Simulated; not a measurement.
Reactions of `[NH2][SnH2][CH2][SiH3]`.

Calculated with an electronic-structure code (gas phase, PBE0-D4/def2-TZVP geometries, no zero-point term in ΔE). CBS: MP2 limit from def2 TZ/QZ plus the TZ coupled-cluster correction, frozen cores. This one scheme is used for every species. Functionals use def2-TZVPP. Elements past krypton have def2 core potentials. For Sn outer-core shells are correlated without core-valence functions, which leaves a few kJ/mol of doubt a bond. One conformer a species, not always the lowest.

| reaction | CCSD(T)/CBS(def2) (kJ/mol) |
| --- | --- |
| `[NH2][SnH2][CH2][SiH3]` + HCl → `[NH2][SnH2][Cl]` + `C[SiH3]` | ? |
| `[NH2][SnH2][CH2][SiH3]` + H₂O → `[OH][SnH2][CH2][SiH3]` + NH₃ | -26 |
| `[NH2][SnH2][CH2][SiH3]` + HCl → `[SiH3][CH2][SnH2][Cl]` + NH₃ | -105 |
| `[NH2][SnH2][CH2][SiH3]` + `OCF` → `FCOC[SiH3]` + `[NH2][SnH3]` | 105 |

Problem. Fill in the missing values. (Estimate.)

Solution. The program gave: `[NH2][SnH2][CH2][SiH3]` + HCl → `[NH2][SnH2][Cl]` + `C[SiH3]`: -110.3 kJ/mol.

Largest T1 diagnostic: 0.013, for `[OH][SnH2][CH2][SiH3]`.

Wall times of runs on species here (2 to 13 atoms): PBE0-D4/def2-TZVPP single point (11 runs), 0.2 to 4.2 s each; PBE0-D4/def2-TZVP vibrational analysis (6 runs), 0.8 to 56 s each. They ran on 2 to 4 threads of various AMD EPYC and Arm Neoverse processors (where recorded). Some hosts were shared with other jobs. The program was a development build.
